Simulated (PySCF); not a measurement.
A geometry optimisation, step by step.

Compound: In(SMe2)F3, C₂H₆F₃InS.
Bonds: In1–S2, In1–F11, In1–F12, In1–F13, S2–C3, S2–C4. Hydrogens: H5, H6, H7 on C3; H8, H9, H10 on C4.

Method: PySCF 2.14.0, PBE0-D3(BJ)/def2-SVP geometry optimisation, gas phase, def2 core potentials past Kr; density fitting, grid level 1; the optimiser is geomeTRIC in internal coordinates, started from a GFN2-xTB structure with every atom displaced at random (about 0.03 Å). 7 of its 19 geometries are shown. The frame can shift and turn from step to step; on so coarse a grid that alone can change the energy by a few meV, and forces under 0.02 eV/Å are noise.

Step 0: E = -26308.4688 eV, largest atomic force 4.809 eV/Å
```
atom  x, y, z in Å  |  force x, y, z in eV/Å
In1     0.553    0.671   -1.819   -2.942   1.459  -0.315
S2      0.409    0.667    0.756    2.310   0.419  -0.129
C3      0.926   -1.041    0.909    3.168   0.301   0.457
C4     -1.267    0.453    0.871   -4.345  -0.140   2.057
H5      0.458   -1.693    0.193   -0.590  -0.367  -0.554
H6      0.787   -1.340    1.949   -0.240  -0.267   0.149
H7      2.084   -1.054    0.731   -1.944   0.033   0.194
H8     -1.648   -0.300    0.163    0.144  -0.055   0.004
H9     -1.613    0.179    1.962    0.822   0.245  -1.811
H10    -1.842    1.391    0.668    0.677  -0.291  -0.117
F11     2.394    0.590   -2.259    1.390  -0.116  -0.350
F12    -0.581    2.375   -2.172    1.124  -1.619   0.318
F13    -0.628   -0.949   -1.930    0.426   0.398   0.097
```

Step 3: E = -26309.0747 eV, largest atomic force 0.247 eV/Å
```
atom  x, y, z in Å  |  force x, y, z in eV/Å
In1     0.502    0.728   -1.825   -0.177   0.152   0.083
S2      0.439    0.654    0.806    0.158  -0.010   0.025
C3      0.974   -1.073    0.928   -0.003  -0.022  -0.034
C4     -1.355    0.465    0.893   -0.113  -0.002  -0.023
H5      0.443   -1.662    0.166    0.035   0.010  -0.007
H6      0.777   -1.449    1.941    0.005   0.015   0.000
H7      2.056   -1.083    0.731   -0.046  -0.018   0.018
H8     -1.678   -0.263    0.136    0.005  -0.011   0.005
H9     -1.644    0.154    1.907    0.004   0.023  -0.037
H10    -1.779    1.453    0.664   -0.033  -0.011   0.019
F11     2.384    0.662   -2.321    0.091  -0.039  -0.040
F12    -0.572    2.334   -2.154    0.034  -0.091  -0.001
F13    -0.515   -0.973   -1.849    0.040   0.005  -0.007
```

Step 6: E = -26309.0827 eV, largest atomic force 0.103 eV/Å
```
atom  x, y, z in Å  |  force x, y, z in eV/Å
In1     0.520    0.791   -1.774    0.067  -0.031  -0.026
S2      0.453    0.637    0.848   -0.101  -0.007  -0.019
C3      0.957   -1.102    0.927    0.007   0.007   0.008
C4     -1.357    0.458    0.870    0.084   0.006   0.027
H5      0.462   -1.651    0.113   -0.009  -0.002  -0.005
H6      0.703   -1.506    1.915   -0.011  -0.011  -0.003
H7      2.047   -1.126    0.788    0.009   0.007   0.009
H8     -1.648   -0.265    0.096   -0.007   0.000  -0.004
H9     -1.675    0.136    1.870   -0.007  -0.010   0.002
H10    -1.777    1.447    0.642    0.007  -0.001  -0.017
F11     2.396    0.745   -2.316   -0.023   0.008   0.013
F12    -0.625    2.338   -2.110   -0.016   0.033   0.019
F13    -0.424   -0.953   -1.847    0.000   0.001  -0.004
```

Step 9: E = -26309.0875 eV, largest atomic force 0.087 eV/Å
```
atom  x, y, z in Å  |  force x, y, z in eV/Å
In1     0.579    0.862   -1.731   -0.016  -0.015  -0.024
S2      0.424    0.598    0.879    0.061   0.019   0.017
C3      0.927   -1.142    0.930    0.007   0.001  -0.001
C4     -1.377    0.426    0.830   -0.084  -0.013  -0.016
H5      0.504   -1.659    0.057   -0.001  -0.004   0.010
H6      0.589   -1.586    1.876   -0.008  -0.004  -0.007
H7      2.025   -1.158    0.891    0.002  -0.004  -0.008
H8     -1.646   -0.295    0.045    0.009   0.004  -0.003
H9     -1.743    0.108    1.815    0.007  -0.001   0.006
H10    -1.782    1.416    0.577    0.005   0.005   0.002
F11     2.459    0.843   -2.251    0.009   0.019   0.012
F12    -0.582    2.418   -1.979    0.022  -0.021   0.006
F13    -0.348   -0.883   -1.917   -0.014   0.015   0.007
```

Step 12: E = -26309.0897 eV, largest atomic force 0.042 eV/Å
```
atom  x, y, z in Å  |  force x, y, z in eV/Å
In1     0.608    0.864   -1.720   -0.009   0.003   0.018
S2      0.418    0.590    0.888   -0.016  -0.011  -0.007
C3      0.911   -1.153    0.931   -0.011  -0.004   0.000
C4     -1.389    0.426    0.815    0.041   0.007   0.003
H5      0.490   -1.665    0.054    0.000   0.002  -0.006
H6      0.563   -1.604    1.870    0.007   0.003   0.006
H7      2.009   -1.176    0.897   -0.003  -0.001   0.003
H8     -1.646   -0.281    0.014   -0.005  -0.001   0.000
H9     -1.763    0.095    1.792   -0.006  -0.002  -0.006
H10    -1.783    1.422    0.572   -0.004  -0.001   0.004
F11     2.502    0.851   -2.189    0.002  -0.004   0.004
F12    -0.532    2.434   -1.970   -0.001   0.015  -0.013
F13    -0.356   -0.856   -1.933    0.005  -0.004  -0.004
```

Step 15: E = -26309.0927 eV, largest atomic force 0.072 eV/Å
```
atom  x, y, z in Å  |  force x, y, z in eV/Å
In1     0.684    0.903   -1.667    0.018   0.046   0.009
S2      0.394    0.557    0.921   -0.070  -0.006  -0.015
C3      0.853   -1.196    0.922    0.027  -0.004   0.007
C4     -1.412    0.424    0.777    0.035  -0.002   0.017
H5      0.445   -1.673    0.020   -0.007   0.001   0.003
H6      0.476   -1.666    1.841   -0.010  -0.003  -0.009
H7      1.950   -1.239    0.913    0.002   0.002  -0.007
H8     -1.650   -0.238   -0.067   -0.001   0.003  -0.002
H9     -1.825    0.046    1.721    0.000  -0.004   0.003
H10    -1.789    1.436    0.578    0.004   0.004  -0.005
F11     2.605    0.854   -2.007   -0.003  -0.015  -0.016
F12    -0.379    2.517   -1.967    0.005  -0.011   0.004
F13    -0.322   -0.779   -1.964    0.001  -0.010   0.011
```

Step 18: E = -26309.0934 eV, largest atomic force under 0.02 eV/Å
```
atom  x, y, z in Å  |  force x, y, z in eV/Å
In1     0.695    0.928   -1.650   -0.004  -0.001   0.002
S2      0.382    0.549    0.931    0.015   0.002   0.006
C3      0.852   -1.201    0.910   -0.006   0.001  -0.003
C4     -1.419    0.411    0.780   -0.015  -0.004  -0.006
H5      0.450   -1.665   -0.002    0.001   0.001   0.000
H6      0.470   -1.687    1.817    0.004   0.001   0.003
H7      1.950   -1.238    0.906    0.000  -0.002  -0.001
H8     -1.653   -0.241   -0.073    0.002   0.001   0.000
H9     -1.835    0.021    1.719    0.001   0.001   0.000
H10    -1.799    1.424    0.590   -0.003   0.000   0.005
F11     2.611    0.847   -2.009    0.005   0.001   0.000
F12    -0.355    2.550   -1.946   -0.001   0.000   0.003
F13    -0.320   -0.750   -1.950    0.000   0.000  -0.008
```

Task: Summarise the path.

Result: The energy falls by 0.6246 eV from step 0 to step 18; nine tenths of that is first reached at step 2. It never rises by more than 0.2 meV. The largest force goes from 4.809 to under 0.02 eV/Å. Among the bonds In1–F12 changes most, from 2.077 to 1.955 Å; the atoms move by 0.103 Å rms after alignment.

Task: Follow the three bonds and two angles with the largest change from start to end.

Result: 
| step | E above end (eV) | largest force (eV/Å) | In1–F12 (Å) | S2–C4 (Å) | C4–H9 (Å) | H9–C4–H10 (°) | S2–C4–H10 (°) |
| --- | --- | --- | --- | --- | --- | --- | --- |
| 0 | 0.6246 | 4.809 | 2.077 | 1.694 | 1.176 | 102.3 | 112.9 |
| 1 | 0.0956 | 1.235 | 1.913 | 1.770 | 1.099 | 106.3 | 109.3 |
| 2 | 0.0349 | 0.498 | 1.977 | 1.794 | 1.092 | 109.0 | 107.0 |
| 3 | 0.0187 | 0.247 | 1.960 | 1.806 | 1.099 | 110.3 | 106.2 |
| 4 | 0.0144 | 0.069 | 1.953 | 1.813 | 1.098 | 110.4 | 106.4 |
| 5 | 0.0120 | 0.094 | 1.953 | 1.818 | 1.098 | 110.2 | 106.7 |
| 6 | 0.0107 | 0.103 | 1.954 | 1.819 | 1.098 | 110.0 | 106.9 |
| 7 | 0.0093 | 0.075 | 1.956 | 1.816 | 1.098 | 109.9 | 107.0 |
| 8 | 0.0075 | 0.060 | 1.957 | 1.812 | 1.098 | 110.0 | 106.9 |
| 9 | 0.0060 | 0.087 | 1.957 | 1.810 | 1.098 | 110.2 | 106.7 |
| 10 | 0.0051 | 0.055 | 1.957 | 1.811 | 1.098 | 110.3 | 106.6 |
| 11 | 0.0045 | 0.021 | 1.956 | 1.813 | 1.098 | 110.4 | 106.5 |
| 12 | 0.0037 | 0.042 | 1.956 | 1.815 | 1.098 | 110.3 | 106.5 |
| 13 | 0.0023 | 0.071 | 1.956 | 1.817 | 1.098 | 110.3 | 106.6 |
| 14 | 0.0013 | 0.086 | 1.956 | 1.817 | 1.098 | 110.2 | 106.7 |
| 15 | 0.0007 | 0.072 | 1.956 | 1.816 | 1.098 | 110.1 | 106.8 |
| 16 | 0.0002 | 0.034 | 1.955 | 1.813 | 1.098 | 110.1 | 106.8 |
| 17 | 0.0000 | 0.035 | 1.955 | 1.812 | 1.098 | 110.1 | 106.8 |
| 18 | 0.0000 | under 0.02 | 1.955 | 1.813 | 1.098 | 110.1 | 106.7 |

The cost below is that of the whole optimisation. Time: 3.5 min wall; peak memory 0.56 GiB. Hardware: Arm Neoverse V1, one thread, no GPU, shared host with 32 logical CPUs at a one-minute load of 10.
